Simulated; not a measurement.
All-electron atom: Kr IV in [Ar] 3d10 4s1.75 4p3 5s0.25 (fractional occupations, a model configuration).

Calculated with a radial shooting solver on a logarithmic mesh with Libxc functionals: scalar-relativistic Kohn-Sham, XLYP, spin-unpolarised, spherical densities, finite nucleus; Fermi nuclear charge, rms radius 4.1884 fm.

Energy parts (eV):
part                       energy
total                  -75862.484
kinetic                 77603.951
electron-nucleus      -181587.640
Hartree                 30732.822
exchange-correlation    -2611.616

Orbitals (lengths in bohr, moments of r in powers of bohr; r(max) is where P^2 peaks):
orbital,occ.,eigenvalue (eV),r(max),<r^2>
1s,2,-14207.03,0.02708,0.002318
2s,2,-1907.997,0.1542,0.03970
2p,6,-1692.274,0.1234,0.03135
3s,2,-306.1677,0.4667,0.3229
3p,6,-237.4647,0.4628,0.3412
3d,10,-123.6772,0.4104,0.3763
4s,1.75,-60.4826,1.292,2.398
4p,3,-44.5286,1.439,3.111
5s,0.25,-21.3410,3.154,12.60

The highest occupied level is 5s at -21.341 eV. The density falls to 0.001 e/bohr^3 at r = 3.54 bohr. Summed over all electrons, <r^2> = 23.41 bohr^2, which gives a Langevin (diamagnetic) susceptibility term of -18.5 x 10^-6 cm^3/mol. The electron density at the nucleus is 5.018e+04 e/bohr^3 (large components only).

Cost: the calculation behind this took 0.1 s (wall time) on one thread (processor not recorded).
